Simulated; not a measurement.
Born–Oppenheimer molecular dynamics of CH2FOSi (6 atoms, charge 0, multiplicity 2). It starts at the highest image of a converged band. Of that band: The profile has 2 maxima (images 3, 5) with wells between them (image 4): this band takes more than one step, which may be the mechanism or a detour left from its start path. Neighbouring images differ by up to 1.5 eV, so the band resolves the path poorly. A vibrational analysis at the climbing image gives one clearly imaginary mode, 1936i cm⁻¹: a first-order saddle point.

Level of theory: UKS CAM-B3LYP-D4/cc-pVDZ.

```json
{"ensemble": "NVE (velocity Verlet)", "time step": "0.5 fs", "steps asked": "200", "starting velocities drawn for": "100 K", "seed": "7351"}
```

Frames 1 fs apart, positions in Å, forces in eV/Å.

Velocities at 10.0 fs (Å/ps):

```
O -0.85 -6.94 4.62
C -3.24 6.06 3.27
Si -0.46 -0.44 -0.47
F 0.17 0.49 -0.11
H -6.45 13.01 6.10
H 68.01 27.99 -103.15
```

```xyz
6
Properties=species:S:1:pos:R:3:forces:R:3 time_fs=10.0 energy_less_start_eV=-0.896 T=1831
O 0.214 0.189 -1.357 -0.75 -2.10 1.54
C -0.565 0.097 -0.204 -0.98 1.70 0.12
Si 0.122 0.268 1.520 -0.63 0.03 0.62
F 1.716 0.182 1.147 0.72 -0.12 -0.21
H -1.642 0.219 -0.391 -0.21 0.15 0.01
H 0.323 -0.762 -1.002 1.86 0.34 -2.07
6
Properties=species:S:1:pos:R:3:forces:R:3 time_fs=11.0 energy_less_start_eV=-1.268 T=2548
O 0.212 0.181 -1.352 -1.27 -0.51 1.14
C -0.569 0.103 -0.201 -0.77 1.41 -0.16
Si 0.122 0.268 1.519 -0.62 0.02 0.64
F 1.716 0.183 1.147 0.70 -0.13 -0.22
H -1.649 0.232 -0.385 -0.05 0.19 -0.02
H 0.400 -0.734 -1.115 2.01 -0.99 -1.37
6
Properties=species:S:1:pos:R:3:forces:R:3 time_fs=12.0 energy_less_start_eV=-1.581 T=3154
O 0.211 0.173 -1.347 -1.80 0.67 0.92
C -0.573 0.111 -0.198 -0.28 0.83 -0.58
Si 0.121 0.267 1.519 -0.60 0.02 0.68
F 1.717 0.183 1.147 0.67 -0.13 -0.24
H -1.657 0.248 -0.379 0.12 0.21 -0.07
H 0.496 -0.715 -1.240 1.89 -1.60 -0.71
6
Properties=species:S:1:pos:R:3:forces:R:3 time_fs=13.0 energy_less_start_eV=-1.805 T=3580
O 0.208 0.166 -1.340 -1.43 -0.28 0.66
C -0.577 0.120 -0.195 0.31 0.20 -0.90
Si 0.120 0.267 1.519 -0.56 0.03 0.72
F 1.718 0.183 1.147 0.62 -0.14 -0.26
H -1.664 0.266 -0.374 0.26 0.20 -0.15
H 0.610 -0.710 -1.372 0.80 0.00 -0.07
6
Properties=species:S:1:pos:R:3:forces:R:3 time_fs=14.0 energy_less_start_eV=-1.759 T=3490
O 0.204 0.158 -1.334 -0.24 -1.82 -0.20
C -0.582 0.128 -0.193 0.82 -0.29 -1.01
Si 0.119 0.266 1.520 -0.52 0.03 0.73
F 1.719 0.184 1.146 0.55 -0.14 -0.26
H -1.668 0.285 -0.370 0.33 0.16 -0.25
H 0.731 -0.704 -1.505 -0.96 2.06 1.00
6
Properties=species:S:1:pos:R:3:forces:R:3 time_fs=15.0 energy_less_start_eV=-1.451 T=2901
O 0.200 0.149 -1.327 0.77 -2.34 -1.26
C -0.585 0.137 -0.192 1.24 -0.61 -0.98
Si 0.118 0.266 1.520 -0.45 0.03 0.72
F 1.721 0.184 1.145 0.47 -0.14 -0.26
H -1.669 0.306 -0.368 0.33 0.11 -0.34
H 0.843 -0.680 -1.628 -2.36 2.95 2.12
6
Properties=species:S:1:pos:R:3:forces:R:3 time_fs=16.0 energy_less_start_eV=-1.098 T=2224
O 0.197 0.139 -1.321 1.29 -2.06 -2.10
C -0.588 0.145 -0.191 1.58 -0.79 -0.89
Si 0.116 0.266 1.521 -0.37 0.03 0.70
F 1.723 0.184 1.145 0.38 -0.14 -0.25
H -1.667 0.328 -0.370 0.28 0.05 -0.42
H 0.932 -0.628 -1.731 -3.15 2.90 2.96
6
Properties=species:S:1:pos:R:3:forces:R:3 time_fs=17.0 energy_less_start_eV=-0.874 T=1793
O 0.194 0.128 -1.317 1.47 -1.50 -2.70
C -0.589 0.152 -0.192 1.84 -0.86 -0.74
Si 0.115 0.265 1.522 -0.30 0.03 0.65
F 1.725 0.184 1.144 0.28 -0.13 -0.23
H -1.662 0.350 -0.376 0.22 0.00 -0.46
H 0.992 -0.548 -1.806 -3.51 2.46 3.49
6
Properties=species:S:1:pos:R:3:forces:R:3 time_fs=18.0 energy_less_start_eV=-0.858 T=1763
O 0.192 0.116 -1.314 1.39 -0.90 -3.05
C -0.589 0.159 -0.193 2.01 -0.81 -0.60
Si 0.113 0.265 1.523 -0.23 0.03 0.58
F 1.727 0.184 1.143 0.18 -0.12 -0.21
H -1.655 0.373 -0.387 0.16 -0.05 -0.48
H 1.019 -0.445 -1.848 -3.51 1.86 3.75
6
Properties=species:S:1:pos:R:3:forces:R:3 time_fs=19.0 energy_less_start_eV=-1.044 T=2118
O 0.191 0.103 -1.313 0.66 -0.22 -2.82
C -0.587 0.165 -0.194 2.08 -0.63 -0.56
Si 0.111 0.264 1.525 -0.15 0.02 0.52
F 1.730 0.184 1.141 0.08 -0.11 -0.19
H -1.646 0.395 -0.401 0.15 -0.10 -0.43
H 1.012 -0.325 -1.854 -2.82 1.05 3.49
6
Properties=species:S:1:pos:R:3:forces:R:3 time_fs=20.0 energy_less_start_eV=-1.253 T=2508
O 0.190 0.090 -1.313 -1.65 0.67 -1.39
C -0.583 0.170 -0.196 2.07 -0.34 -0.67
Si 0.109 0.264 1.527 -0.04 0.01 0.47
F 1.732 0.184 1.140 -0.04 -0.10 -0.17
H -1.636 0.415 -0.420 0.16 -0.17 -0.34
H 0.979 -0.194 -1.827 -0.50 -0.08 2.10
6
Properties=species:S:1:pos:R:3:forces:R:3 time_fs=21.0 energy_less_start_eV=-1.174 T=2367
O 0.189 0.077 -1.315 -6.08 1.16 1.28
C -0.578 0.175 -0.198 1.97 0.01 -0.81
Si 0.107 0.264 1.528 0.09 0.00 0.42
F 1.734 0.184 1.139 -0.17 -0.08 -0.14
H -1.625 0.435 -0.442 0.18 -0.25 -0.20
H 0.943 -0.064 -1.781 4.02 -0.84 -0.55
```

Of the whole run (100 fs, mean temperature of the second half 1906 K): The conserved energy stayed within 1.8 meV per atom of its start (net change -0.74 meV per atom), so the integration is sound. The system heated up, since it started high on the potential surface and ran downhill. A run of 0.1 ps of so small a system gives no equilibrium averages.

Run time: 6 min on 2 threads of Arm Neoverse V2, on a shared host, peak memory 0.18 GiB.
